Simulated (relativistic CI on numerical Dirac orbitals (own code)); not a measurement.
# Slater and spin-orbit integrals, Ts⁹¹⁺

These numbers are calculated, not measured: Dirac-Coulomb-Breit CI, separate exchange-only KLI orbitals for each configuration, model QED (radiative potential, 1s self-energy scaled to tabulated hydrogen-like ionisation energies up to Z = 110 and extrapolated), unscaled Slater integrals (own radial code, finite nucleus).

Slater integrals F^k, G^k are unscaled and averaged over j, outside the closed core [Ne]; ζ comes from projecting the Hamiltonian with its Breit term on Σ l·s of the shell.

- 3s2 3p6 3d8: F^2(3d,3d) = 1.0363e+06, F^4(3d,3d) = 668210, ζ(3d) = 1.9015e+06 cm⁻¹; <r>(3d) = 0.09799, <r^2>(3d) = 0.01115 (bohr units).
- 3s2 3p5 3d9: ζ(3p) = 1.937e+07, F^2(3p,3d) = 919650, G^1(3p,3d) = 994370, G^3(3p,3d) = 653250, ζ(3d) = 1.8948e+06 cm⁻¹; <r>(3p) = 0.1036, <r^2>(3p) = 0.01272, <r>(3d) = 0.09802, <r^2>(3d) = 0.01116 (bohr units).
- 3s2 3p4 3d10: F^2(3p,3p) = 890620, ζ(3p) = 1.9376e+07 cm⁻¹; <r>(3p) = 0.1037, <r^2>(3p) = 0.01272 (bohr units).

Task: Give the Racah parameters of the d shell in 3s2 3p6 3d8.

Result: B = F²/49 − 5F⁴/441 = 13572 cm⁻¹ and C = 35F⁴/441 = 53032 cm⁻¹.

Averages of the first 10 configurations, taken without configuration mixing, which lowers the lowest level and can move excited configurations by several eV; other configurations of the list can lie among them:

```csv
Configuration,Parity,States,Average energy above the lowest level (eV)
3s2 3p6 3d8,even,45,484.4
3s2 3p5 3d9,odd,60,2732.9
3s2 3p4 3d10,even,15,4996.4
3s 3p6 3d9,even,20,5610.6
3s2 3p6 3d7 4s,even,240,5077.2
3p6 3d10,even,1,10758.8
3s 3p5 3d10,odd,12,7856.2
3s2 3p6 3d7 4p,odd,720,6170.7
3s2 3p6 3d7 4d,even,1200,7035.1
3s2 3p4 3d9 4s,even,300,9562.7
```

Run time: the calculation behind this took 0.74 s of wall time on one thread (processor not recorded).
